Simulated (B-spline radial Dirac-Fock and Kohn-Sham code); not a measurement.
## Th³⁵⁺: scattering cross sections and density moments

System: Th³⁵⁺ in the configuration [Kr] 4d10 4f9.

The run's input, task.json:

```json
{"items": [{
  "Z": 90,
  "q": 35,
  "cfg": [[1, 0, 2], [2, 0, 2], [2, 1, 6], [3, 0, 2], [3, 1, 6], [3, 2, 10], [4, 0, 2], [4, 1, 6], [4, 2, 10], [4, 3, 9]],
  "A": 232,
  "rrms": 5.7848,
  "do": ["scatter"],
  "s": [0.0, 0.05, 0.1, 0.15, 0.2, 0.25, 0.3, 0.35, 0.4, 0.45, 0.5, 0.6, 0.7, 0.8, 0.9, 1.0, 1.1, 1.2, 1.4, 1.6, 1.8, 2.0, 2.5, 3.0, 3.5, 4.0, 5.0, 6.0],
  "pz": [0, 0.1, 0.2, 0.3, 0.4, 0.5, 0.6, 0.8, 1.0, 1.2, 1.4, 1.6, 1.8, 2.0, 2.5, 3.0, 4.0, 5.0, 7.0, 10.0, 15.0, 20.0, 30.0, 40.0, 60.0, 100.0],
  "hv_scatter": [2000, 5000, 8047.8, 10000, 20000, 30000, 200000, 1000000]
}]}
```

Launch: `python xray_run.py task.json out`

Calculated with an atomic code on a B-spline grid, using Dirac-Fock densities.

| Property | Result |
| --- | --- |
| Sum of ⟨r⟩ | 12.31 bohr |
| Sum of ⟨r²⟩ | 4.066 bohr² |
| Sum of ⟨1/r⟩ | 710.39 per bohr |
| Langevin diamagnetic susceptibility | -3.22 × 10⁻⁶ cm³/mol |
| Lamb shielding (α²/3)Σ⟨1/r⟩ | 12610 ppm |

Coherent scattering is the Thomson cross section weighted by f₀², without anomalous dispersion; incoherent scattering is Klein-Nishina weighted by S. The Lamb formula is the non-relativistic shielding expression. Electron correlation is left out. A dash stands where the photon energy is too low for the impulse approximation behind that column.

```tsv
hν (keV)	coherent (b)	incoherent (b)	incoherent per electron (b)
2	1984	–	–
5	1847	–	–
8.0478	1629	–	–
10	1473	–	–
20	818.6	8.676	0.158
30	504.8	12.49	0.227
200	25.84	19.53	0.355
1000	1.280	11.40	0.207
```

Incoherent scattering overtakes coherent scattering between 200 and 1000 keV.
